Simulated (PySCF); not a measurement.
CaF (SMILES [F][Ca+]), charge +1, singlet, geometry from GFN2-xTB (such geometries of metal compounds can be far from the true shape); B3LYP/cc-pVDZ, TDA (PySCF).

Starting point, a job that works:

The PySCF input:
```python
from pyscf import gto, scf, dft, tdscf

mol = gto.Mole()
mol.atom = '''
    Ca   -0.000000   -0.000000   -0.613052
    F     0.000000    0.000000    1.362338
'''
mol.basis = 'cc-pvdz'
mol.charge = 1
mol.spin = 0
mol.verbose = 4
mol.build()

mf = dft.RKS(mol)
mf.xc = 'b3lyp'
mf.kernel()
td = mf.TDA()
td.nstates = 5
td.kernel()
td.analyze()
```

It converges to -777.28953 Eh.

Edit:
```diff
 td = mf.TDA()
-td.nstates = 5
+td.nstate = 5
 td.kernel()
```

Task: What does the program do after this edit?

Result: td.nstate is no attribute, so the default of three states ran. The run ends without an error and gives excitation energies of 5.30, 5.30, 5.60 eV, where the correct input gives 5.30, 5.30, 5.60, 6.23, 6.23 eV.

Edit:
```diff
 td.nstates = 5
+td.analyze()
 td.kernel()
-td.analyze()
```

Task: What does the program do after this edit?

Result: td.analyze() was called ahead of td.kernel(). The run stops with an error: `TypeError: unsupported operand type(s) for *: 'NoneType' and 'float'`.

Edit:
```diff
 '''
-mol.basis = 'cc-pvdz'
+mol.basis = 'sto-3g'
 mol.charge = 1
```

Task: What happens when this is run?

Result: A minimal basis was used for excited states. The run ends without an error and gives excitation energies of 1.71, 1.71, 3.31, 5.39, 5.59 eV, where the correct input gives 5.30, 5.30, 5.60, 6.23, 6.23 eV.
